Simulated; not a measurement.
Computed with an electronic-structure code on PBE0-D4/def2-TZVP structures; ΔE is electronic, products minus reactants. CCSD(T)/CBS adds triple-zeta CCSD(T) − MP2 to the extrapolated MP2 energy (def2 sets, frozen cores). This one scheme is used for every species. Functionals use def2-TZVPP. Each species was taken in one conformer, which may not be the lowest.

Consider the cleavage of the Si–B bond: `C[SiH2]B(F)S` + `C=N` → `C=N[SiH2]C` + `FBS`.

(1) Is it downhill or uphill in electronic energy at CCSD(T)/CBS, and by how much? (Estimate.)

(2) What do these levels give: PBE-D4, BHLYP-D4, ωB97M-V, BLYP, CCSD(T)/def2-TZVPP, HF/def2-QZVPP? (Best estimate.)

Largest T1 diagnostic among the species: 0.014.

Results:

(1) The program gave: Downhill: ΔE = -14.2 kcal/mol.

(2) The program gave: PBE-D4 -11.1, BHLYP-D4 -16.2, ωB97M-V -15.0, BLYP -14.7, CCSD(T)/def2-TZVPP -14.1, HF/def2-QZVPP -19.6 kcal/mol.

From PBE to PBE0 (25 % exact exchange), in def2-TZVPP and without D4, ΔE moves by −1.2 kcal/mol. The D4 term adds +0.8 kcal/mol with B3LYP and +0.5 kcal/mol with PBE0; it sums over pairs of atoms, weighted by their polarisabilities, and B3LYP, whose exchange is more repulsive, gets the larger term.

B3LYP here is the variant with VWN-RPA as its local correlation; programs differ in this.

Wall-clock times of runs on species here (5 to 11 atoms): PBE0-D4/def2-TZVPP single point (4 runs), 0.65 to 3.3 s each on 2 to 4 threads; CCSD(T)/def2-QZVPP single point (2 runs), 21 s to 3.1 min each on 2 threads. The processor was Arm Neoverse V1 (where recorded). Some hosts were shared, so the times are rough. The program was a development build.
